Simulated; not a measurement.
Pu+, 93 electrons, occupied as [Hg] 5f8 6p4 7s1 (not the ground configuration). Calculated with a radial shooting solver on a logarithmic mesh with Libxc functionals: scalar-relativistic Kohn-Sham, TASK exchange with Perdew-Wang LDA correlation, spin-polarised, spherical densities, finite nucleus; open shells are filled with parallel spins first (spin-orbit coupling, left out, can overturn this in heavy ions); meta-GGA in the generalised Kohn-Sham scheme; Fermi nuclear charge, rms radius 5.8948 fm.

Unscreened Slater integrals over Kohn-Sham orbitals (hartree). They are taken over the spin-up orbitals.

\begin{tabular}{lr}
integral & value \\ \hline
F0(5f,5f) & 0.64643 \\
F2(5f,5f) & 0.31154 \\
F4(5f,5f) & 0.20003 \\
F6(5f,5f) & 0.14562 \\
F0(5f,7s) & 0.30691 \\
G3(5f,7s) & 0.024403 \\
F0(5f,6p) & 0.55290 \\
F2(5f,6p) & 0.25313 \\
G2(5f,6p) & 0.18416 \\
G4(5f,6p) & 0.13255 \\
F0(5f,6s) & 0.63076 \\
G3(5f,6s) & 0.20790 \\
F0(7s,7s) & 0.24527 \\
F0(7s,6p) & 0.29925 \\
G1(7s,6p) & 0.031163 \\
F0(7s,6s) & 0.30694 \\
G0(7s,6s) & 0.013556 \\
F0(6p,6p) & 0.50719 \\
F2(6p,6p) & 0.27579 \\
F0(6p,6s) & 0.55522 \\
G1(6p,6s) & 0.34425 \\
F0(6s,6s) & 0.62679 \\
\end{tabular}

Derived for the open shells (J is the average intra-shell exchange parameter used in DFT+U). 5f: F4/F2 = 0.642, F6/F2 = 0.467, J = (286 F2 + 195 F4 + 250 F6)/6435 = 0.02557 hartree. 6p: J = F2/5 = 0.05516 hartree.

Timing: the calculation behind this needed 0.54 s (wall time) on one thread (processor not recorded).
